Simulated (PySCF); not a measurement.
A mixed set of molecules. Theory: PySCF 2.14.0, density-fitted response routines, TDDFT wB97X-D/def2-SVPD, vertical, gas phase, core orbitals frozen in the response. Geometries: PBE0-D3(BJ)/def2-SVP; one conformer of each isolated species. Triplets are in the Tamm–Dancoff approximation. 'Strongest' means the level of largest summed f among the lowest 10 singlets; it needn't be the same kind of state in each. Atoms past krypton carry core potentials; spin–orbit coupling is left out.

Question: Rank by computed LUMO energy, lowest first.
A. `O=C1C=CCC[C@@H]1[O][GeH3]`
B. `O(C[O][GeH3])CC`
C. `F[C@@H]1CCCC1(F)F`
D. `C[Te](C)->B(C)(C)C`
E. `CC[C@H]1CCCOC1=O`
F. `[H][Sn]([H])([H])[NH]C(C)C`
G. `FCC(F)(F)C1CC1`

Answer: A (0.03 eV), D (0.82 eV), F (1.55 eV), E (1.73 eV), B (1.85 eV), C (2.29 eV), G (2.42 eV).

```
                    SMILES  LUMO (eV)  gap (eV)  α (au)  f (strongest)  strongest (eV)    S1 mainly
 O=C1C=CCC[C@@H]1[O][GeH3]       0.03      8.93   104.3           0.19            5.73    H→L (91%)
        C[Te](C)->B(C)(C)C       0.82      8.97   123.1           0.21            6.01    H→L (88%)
[H][Sn]([H])([H])[NH]C(C)C       1.55      9.84    87.2           0.04            6.99  H→L+1 (85%)
          CC[C@H]1CCCOC1=O       1.73     11.34    87.0           0.07            7.64    H→L (66%)
             CCOC[O][GeH3]       1.85     11.24    77.2           0.07            8.65  H→L+1 (66%)
         F[C@@H]1CCCC1(F)F       2.29     13.33    58.3           0.04           10.31    H→L (38%)
            FCC(F)(F)C1CC1       2.42     13.19    59.9           0.05           10.03    H→L (49%)
```

H and L stand for HOMO and LUMO.

- `O=C1C=CCC[C@@H]1[O][GeH3]`: Löwdin shares by element: HOMO oxygen 56%, carbon 24% or more (atoms not listed hold the other 20%); LUMO carbon 60% or more, oxygen 22% or more (atoms not listed hold the other 18%).
- `C[Te](C)->B(C)(C)C`: Löwdin shares by element: HOMO tellurium 55%, carbon 11% or more, boron 10% (atoms not listed hold the other 24%); LUMO tellurium 64%, carbon 18% or more (atoms not listed hold the other 17%).
- `[H][Sn]([H])([H])[NH]C(C)C`: Löwdin shares by element: HOMO nitrogen 59%, carbon 17% or more, tin 8% (atoms not listed hold the other 17%); LUMO tin 55%, hydrogen 33% or more.
- `CC[C@H]1CCCOC1=O`: Löwdin shares by element: HOMO oxygen 66%, carbon 20% or more; LUMO carbon 30% or more, oxygen 23% (atoms not listed hold the other 46%).
- `CCOC[O][GeH3]`: Löwdin shares by element: HOMO oxygen 56%, carbon 13% or more, hydrogen 8% or more (atoms not listed hold the other 23%); LUMO germanium 51%, hydrogen 33% or more (atoms not listed hold the other 16%).
- `F[C@@H]1CCCC1(F)F`: Löwdin shares by element: HOMO carbon 33% or more, fluorine 28% or more (atoms not listed hold the other 38%); LUMO carbon 36% or more, hydrogen 9% or more (atoms not listed hold the other 54%).
- `FCC(F)(F)C1CC1`: Löwdin shares by element: HOMO carbon 76% or more (atoms not listed hold the other 24%); LUMO carbon 30% or more, hydrogen 18% or more (atoms not listed hold the other 51%).

Cost: 7 timed runs behind this (TDDFT wB97X-D/def2-SVPD; inputs of 15 to 22 atoms) needed 91 s to 14 min of wall time each (median 8.8 min), on one thread of Arm Neoverse V2 or Intel Xeon at 2.5 GHz (where recorded). Some hosts were shared, so the times are rough.
